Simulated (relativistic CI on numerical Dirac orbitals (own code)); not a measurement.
**Es²³⁺: sensitivity of the levels to the model**

Base calculation: Dirac-Coulomb-Breit CI, KLI orbitals optimised for each configuration, model QED, unscaled Slater integrals.

Configurations in the expansion (outside the closed core [Kr] 4d10): 4f14.5s2.5p6.5d8, 4f14.5s2.5p6.5d7.5f, 4f14.5s2.5p5.5d9, 4f14.5s2.5p6.5d7.6s, 4f14.5s2.5p6.5d7.5g, 4f14.5s.5p6.5d9, 4f14.5s2.5p5.5d8.5f, 4f14.5s2.5p6.5d7.6p, 4f14.5s2.5p6.5d6.5f.6s, 4f14.5s2.5p6.5d6.6s.6p, 4f14.5s2.5p5.5d8.5g, 4f14.5s2.5p6.5d7.6d, 4f14.5s.5p6.5d8.5f, 4f14.5s2.5p5.5d8.6s, 4f14.5s2.5p6.5d7.6f, 4f14.5s2.5p6.5d7.7p, 4f14.5s2.5p5.5d8.6d, 4f13.5s2.5p6.5d9, 4f14.5p6.5d9.5f, 4f14.5s2.5p6.5d6.6s2, 4f14.5s2.5p6.5d5.5f.6s2, 4f14.5s2.5p6.5d5.5g.6s2, 4f14.5s2.5p5.5d6.5f.6s2, 4f14.5p6.5d10, 4f14.5p5.5d10.5f, 4f14.5p6.5d9.6s, 4f14.5p5.5d10.6s, 4f14.5p5.5d9.5f.6s. Double excitations out of closed p, d and f shells are left out; levels of such configurations are missing from the list, as are those of other unlisted configurations, and high levels can miss mixing partners. These lack a partner that the ground configuration has and come out too high: 4f14.5s2.5p5.5d8.5g, 4f14.5s2.5p5.5d8.6d.

The lowest level and the first level of each name with at least 55 % of one term (blank where a level has no safe partner in the second run):

| Level | Base (cm⁻¹) | Shift (cm⁻¹) |
| --- | --- | --- |
| 4f14.5s2.5p6.5d8 3F_4 | 0 | 0 |
| 4f14.5s2.5p6.5d8 3F_3 | 125562 | +182 |
| 4f14.5s2.5p6.5d8 3P_1 | 152744 | -2339 |
| 4f14.5s2.5p6.5d8 1G_4 | 156407 | -2833 |
| 4f14.5s2.5p6.5d8 3F_2 | 266920 | -1134 |
| 4f14.5s2.5p5.5d9 3F°_4 | 1110532 | +6570 |
| 4f14.5s2.5p6.5d7.6s 5F_5 | 1137151 | -1111 |
| 4f14.5s2.5p6.5d7.5f 5I°_8 | 1183208 | +1517 |
| 4f14.5s2.5p5.5d9 3P°_0 | 1253468 | +5139 |
| 4f14.5s2.5p6.5d7.6s 5F_4 | 1262271 | -685 |

At this charge energies of transitions that change n are usually good to better than 1 %, and those within a shell (Δn = 0) to a few per cent. Terms inside the open d or f shell come out 10 to 20 % too wide with unscaled integrals.

Q: One thing was changed in a second run, which moved the levels as shown. Which?
A. valence Slater integrals scaled by 0.9
B. configuration mixing switched off
C. Breit term removed
D. QED terms removed
E. non-relativistic limit

A: A. Valence Slater integrals scaled by 0.9. Scaling acts on the splittings between terms and on the mixing, and leaves the fine structure of pure LS terms nearly alone; in jj coupling it moves the levels of one term differently.

LS names give the leading component of a level, which can be under half, so a name can repeat, a term be missing and a line seem to break the LS rules.

Cost: two timed runs behind this took 14 s of wall time each, on one thread of Intel Xeon Platinum 8259CL (Skylake/Cascade Lake). The hosts were shared with other jobs.
